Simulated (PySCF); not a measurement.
## Two-component Hartree-Fock for Fm⁶⁵⁺ (fermium, charge +65)

Start: [Ar] 3d10 4s2 4p5; 4p1/2 filled at m_j = -1/2, +1/2; 4p3/2 filled at m_j = -1/2, +1/2, +3/2. Calculated with PySCF 2.14 in an even-tempered Gaussian basis (15 s from 12 bohr⁻², ratio 2.8; 14 p from 16 bohr⁻², ratio 2.8; 8 d from 29 bohr⁻², ratio 2.8; 4 f from 69 bohr⁻², ratio 3): generalised Hartree-Fock with the X2C-1e Hamiltonian and a Gaussian nucleus; one run each with spin-orbit coupling (SO) switched off, then screened by Boettger's factors.

```json
{"spinor shell": "1s1/2", "electrons": "2", "ε, spin-free (eV)": "-147009.2", "ε, screened SO (eV)": "-146866.2", "weight of nominal j (screened SO)": "1.000", "rms radius, screened SO (bohr)": "0.0134"}
{"spinor shell": "2s1/2", "electrons": "2", "ε, spin-free (eV)": "-31876.2", "ε, screened SO (eV)": "-31827.8", "weight of nominal j (screened SO)": "1.000", "rms radius, screened SO (bohr)": "0.0542"}
{"spinor shell": "2p1/2", "electrons": "2", "ε, spin-free (eV)": "-26514.2", "ε, screened SO (eV)": "-30908.6", "weight of nominal j (screened SO)": "1.000", "rms radius, screened SO (bohr)": "0.0450"}
{"spinor shell": "2p3/2", "electrons": "4", "ε, spin-free (eV)": "-26514.2", "ε, screened SO (eV)": "-25053.8", "weight of nominal j (screened SO)": "1.000", "rms radius, screened SO (bohr)": "0.0556"}
{"spinor shell": "3s1/2", "electrons": "2", "ε, spin-free (eV)": "-11182.2", "ε, screened SO (eV)": "-11164.1", "weight of nominal j (screened SO)": "1.000", "rms radius, screened SO (bohr)": "0.138"}
{"spinor shell": "3p1/2", "electrons": "2", "ε, spin-free (eV)": "-9685.1", "ε, screened SO (eV)": "-10759.4", "weight of nominal j (screened SO)": "1.000", "rms radius, screened SO (bohr)": "0.130"}
{"spinor shell": "3p3/2", "electrons": "4", "ε, spin-free (eV)": "-9685.1", "ε, screened SO (eV)": "-9310.5", "weight of nominal j (screened SO)": "1.000", "rms radius, screened SO (bohr)": "0.149"}
{"spinor shell": "3d3/2", "electrons": "4", "ε, spin-free (eV)": "-8552.9", "ε, screened SO (eV)": "-8713.7", "weight of nominal j (screened SO)": "1.000", "rms radius, screened SO (bohr)": "0.128"}
{"spinor shell": "3d5/2", "electrons": "6", "ε, spin-free (eV)": "-8552.9", "ε, screened SO (eV)": "-8431.8", "weight of nominal j (screened SO)": "1.000", "rms radius, screened SO (bohr)": "0.133"}
{"spinor shell": "4s1/2", "electrons": "2", "ε, spin-free (eV)": "-5318.7", "ε, screened SO (eV)": "-5312.5", "weight of nominal j (screened SO)": "1.000", "rms radius, screened SO (bohr)": "0.287"}
{"spinor shell": "4p1/2", "electrons": "2", "ε, spin-free (eV)": "-4786.6", "ε, screened SO (eV)": "-5143.1", "weight of nominal j (screened SO)": "1.000", "rms radius, screened SO (bohr)": "0.278"}
{"spinor shell": "4p3/2", "electrons": "3", "ε, spin-free (eV)": "-4786.6", "ε, screened SO (eV)": "-4660.1", "weight of nominal j (screened SO)": "1.000", "rms radius, screened SO (bohr)": "0.302"}
```

```csv
quantity,spin-free,screened SO
E (hartree),-31010.54023,-31169.64664
M_J,3/2,3/2
⟨J²⟩,3.750,3.750
⟨L²⟩,2.000,2.275
⟨S²⟩,0.750,1.026
```

Each row is a mean over spinors that exchange with the open shell spreads, by up to 18.665 eV (4s1/2).

Breit and QED terms are absent; they matter most for the inner s and p1/2 levels.

Densities and radii are taken from the X2C orbitals without a picture-change correction, which distorts them close to the nucleus.

Without spin-orbit coupling the j labels of p, d and f shells carry no meaning; the spin-free column gives the mean over the occupied spinors of each nl shell.
